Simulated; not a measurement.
The numbers below are computed, except where a source is named.
The curium ion Cm+, 95 electrons, occupied as [Rn] 5f6.5 6d0.5 7s2 (fractional occupations, a model configuration). Level of theory: Dirac Kohn-Sham, LDA (Slater exchange, Perdew-Wang correlation), spin-unpolarised, spherical densities, finite nucleus; open shells fill j = l - 1/2 first; Fermi nuclear charge, rms radius 5.8153 fm (a radial shooting solver on a logarithmic mesh with Libxc functionals).

Spin-orbit splittings of the eigenvalues, e(l+1/2) - e(l-1/2), with zeta = 2 splitting/(2l+1) and mean radii in bohr:

| shell | occ. | splitting (eV) | zeta (eV) | <r> j=l-1/2 | <r> j=l+1/2 |
|---|---|---|---|---|---|
| 2p | 6 | 4734 | 3156 | 0.04256 | 0.05334 |
| 3p | 6 | 1103 | 735.2 | 0.1293 | 0.1486 |
| 3d | 10 | 218.4 | 87.36 | 0.1278 | 0.1334 |
| 4p | 6 | 294.0 | 196.0 | 0.2962 | 0.3340 |
| 4d | 10 | 53.29 | 21.31 | 0.3288 | 0.3399 |
| 4f | 14 | 14.39 | 4.112 | 0.3251 | 0.3304 |
| 5p | 6 | 73.71 | 49.14 | 0.6346 | 0.7146 |
| 5d | 10 | 11.02 | 4.407 | 0.7889 | 0.8167 |
| 5f | 6.5 | 1.441 | 0.4116 | 1.187 | 1.222 |
| 6p | 6 | 12.30 | 8.199 | 1.487 | 1.731 |
| 6d | 0.5 | 0.8117 | 0.3247 | 2.584 | 2.725 |

Timing: the calculation behind this took 0.29 s of wall time on one thread (processor not recorded).
